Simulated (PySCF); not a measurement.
## Computed spin Hamiltonian

Compound: C7H8O2 (charge +1 and doublet state).
Geometry (GFN2-xTB, Å), atoms numbered from 1 in this order:
```
atom  x, y, z in Å
C1    -3.001    0.410    0.100
C2    -1.967   -0.432    0.340
C3    -0.648   -0.119   -0.001
C4     0.314    0.739   -0.425
C5     0.800    2.073   -0.645
C6     0.724   -0.660   -0.216
O7     1.603   -0.925    0.872
C8     2.284   -2.052    0.793
O9     2.275   -2.814   -0.122
H10   -4.007    0.148    0.385
H11   -2.858    1.363   -0.385
H12   -2.139   -1.397    0.802
H13    1.795    2.203   -0.214
H14    0.111    2.831   -0.276
H15    0.931    2.219   -1.725
H16    0.898   -1.399   -1.009
H17    2.877   -2.177    1.717
```

The hyperfine couplings belong to this conformer and change with its torsions.

The species is `[CH2+][CH]C1=C(C)[C@H]1OC=O` [radical] (charge +1).

Method used: UKS B3LYP, pcH-1 on C H O, non-relativistic, mean-field spin-orbit, GIAO in PySCF 2.14.0. The structure is a single GFN2-xTB conformer in the gas phase; no vibrational or solvent corrections. A GFN2-xTB geometry isn't a minimum of the functional, and hyperfine couplings can be far from their values at a DFT geometry, by a factor of two or more for some ions and for spin on atoms past the first row. The frame is twisted about the C2–C3 bond at this geometry (dihedral C1–C2–C3–C4 = 10°); couplings at other torsion angles weren't computed. The SCF solution wasn't tested for stability.

- g1, g2, g3: 2.00231, 2.00286, 2.00440
- g_iso: 2.00319
- Form of g: rhombic: the two nearest values differ by 26 % of g3 − g1
- ⟨S²⟩: 0.7619 (exact 0.7500)
- α and β electrons: 33, 32
- HOMO–LUMO gap, α and β orbitals: 4.68, 2.03 eV
- Total energy: -421.63038 Eh

Hyperfine couplings atom by atom, in mT; T1 to T3 are the principal values of the dipolar part (MHz turned into mT with g_iso):

```csv
atom,isotope,a_iso,T1,T2,T3,Mulliken spin population
C1,13C,0.99,-1.06,-1.04,2.10,0.38
C2,13C,-0.53,-0.09,-0.01,0.10,-0.01
C3,13C,0.43,-0.77,-0.55,1.32,0.17
C4,13C,0.79,-0.92,-0.84,1.75,0.27
C5,13C,-0.27,-0.09,-0.05,0.14,-0.01
C6,13C,-0.48,-0.23,-0.12,0.34,-0.02
O7,17O,0.20,-0.78,0.37,0.41,0.05
C8,13C,-0.52,-0.11,0.03,0.08,-0.02
O9,17O,-0.31,-1.39,0.66,0.73,0.12
H10,1H,-0.87,-0.51,-0.07,0.57,-0.02
H11,1H,-0.84,-0.42,-0.10,0.51,-0.02
H12,1H,-0.04,-0.11,-0.05,0.16,0.00
H13,1H,0.97,-0.10,-0.07,0.17,0.01
H14,1H,0.13,-0.08,-0.05,0.13,0.00
H15,1H,2.95,-0.11,-0.03,0.14,0.03
H16,1H,5.12,-0.24,-0.14,0.38,0.05
H17,1H,2.36,-0.07,-0.03,0.10,0.03
```

The largest Mulliken spin populations are on C1 (+0.38), C4 (+0.27), C3 (+0.17) and O9 (+0.12). Three atoms exceed +0.15.

The SMILES `[CH2+][CH]C1=C(C)[C@H]1OC=O` draws the unpaired electron on C2, whose computed spin population is only -0.01.

Axes: g3 points within 11° of the C1–H10 bond.

Under fast tumbling the dipolar parts average out, and these isotropic splittings remain: 1 × 1H (H16, I = 1/2, 2 lines) with 5.12 mT, 1 × 1H (H17, I = 1/2, 2 lines) with 2.36 mT, 3 × 1H (H13/H14/H15, I = 1/2, 4 lines) with 1.35 mT, 1 × 1H (H10, I = 1/2, 2 lines) with 0.87 mT, 1 × 1H (H11, I = 1/2, 2 lines) with 0.84 mT and 1 × 1H (H12, I = 1/2, 2 lines) with 0.04 mT.

Class means assume fast exchange of nuclei equivalent by connectivity; if that motion is slow, each nucleus keeps its own coupling. H10 and H11 aren't averaged: C1 is flat or nearly so (angle sum 360°), and its turn about the short C1–C2 bond (1.35 Å) is taken as slow. The three 1H nuclei of mean +37.8 MHz run from 3.6 to 82.7 MHz in the frozen geometry.

The 17O coupling of O9 (-8.8 MHz) shows only in satellite lines or after enrichment, since that isotope makes up about 0.038 % of natural oxygen.

The 13C coupling of C1 (27.7 MHz) shows only in satellite lines or after enrichment, since that isotope makes up about 1.07 % of natural carbon.

The spin density at the nucleus, in bohr⁻³, is negative for C2 (-0.0132), C8 (-0.0129) and C6 (-0.0119), for instance. A restricted open-shell determinant has no negative spin density anywhere; here it arises because α and β orbitals differ (spin polarisation).

Time: 3.7 min (grids of density and orbitals included); peak memory 0.97 GiB. Hardware: Intel Xeon at 2.50 GHz, one thread, shared host with 64 logical CPUs at a one-minute load of 55.
